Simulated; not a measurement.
Results of a calculation; reference values are marked as such.
Exchange energies: the exact (Fock) value of the Kohn-Sham orbitals and density-functional approximations, in hartree. Species: Mn+ [Ar] 3d5 4s1; Sr [Kr] 5s2; Cu22+ [He] 2s2 2p3; Am [Rn] 5f7 7s2. Level of theory: non-relativistic Kohn-Sham, PBE, spin-polarised, spherical densities, point nucleus (a radial shooting solver on a logarithmic mesh with Libxc functionals). Every spin shell is full or empty, so the densities are truly spherical. Functionals are evaluated on that one density, not self-consistently.

functional       Mn+        Sr     Cu22+        Am
exact       -50.7862  -101.876  -34.9084  -454.764
LDA          -47.517   -96.347   -31.557   -438.79
PW91         -50.859   -101.90   -34.693   -454.98
OPTX         -51.102   -102.81   -34.902   -464.30
WC           -50.252   -100.91   -34.109   -452.17
AM05         -47.857   -96.774   -32.117   -439.55
B86b         -50.917   -101.93   -34.801   -454.74
EV93         -51.116   -101.81   -35.569   -452.28
revTPSS      -50.533   -101.03   -34.732   -450.74
TASK         -49.440   -99.386   -34.020   -446.98
MVS          -50.803   -101.90   -34.747   -454.95

Run times: 4 timed runs behind this needed 0.06 to 0.23 s of wall time each, on one thread (processor not recorded).
